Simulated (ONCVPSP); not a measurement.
**Building the ONCV potential for aluminium (LDA (Perdew-Zunger), fully relativistic).**

aluminium, optimised norm-conserving Vanderbilt (ONCV), made with ONCVPSP 4.0.1 (LDA (Perdew-Zunger), fully relativistic). Core [Ne], reference 3s2 (charge +1). Waves: 3s: rc 1.55 bohr, ncon 4, nbas 7, qcut 4.8 1/bohr, 2 projectors, debl 0.4 Ha; p scattering state at 0.33 Ha: rc 1.70 bohr, ncon 5, nbas 8, qcut 4.7 1/bohr, 2 projectors, debl 3.9 Ha; d scattering state at 0.34 Ha: rc 1.35 bohr, ncon 3, nbas 5, qcut 6.1 1/bohr, 2 projectors, debl 1.1 Ha. Local part: polynomial inside 1.30 bohr (lpopt 5, dvloc0 0 Ha). Core correction: none.

Open shells are filled in proportion to 2j + 1.

All-electron outer shells of the reference configuration (LDA (Perdew-Zunger), scalar-relativistic, ld1.x):

```csv
shell,level (eV),outermost node (bohr),outermost maximum (bohr)
2p,-78.09,–,0.43
3s,-14.92,0.80,2.01
```

Problem. Is a potential produced?

Solution. No. ONCVPSP 4.0.1 stopped with "test_data: must have ncon+3 <= nbas <= ncon+5, l= 2": the input breaks a rule of the program on the basis size: nbas must lie between ncon + 3 and ncon + 5.

Run time: the ONCVPSP run behind this lasted 0.01 s of wall time on one thread (processor not recorded).
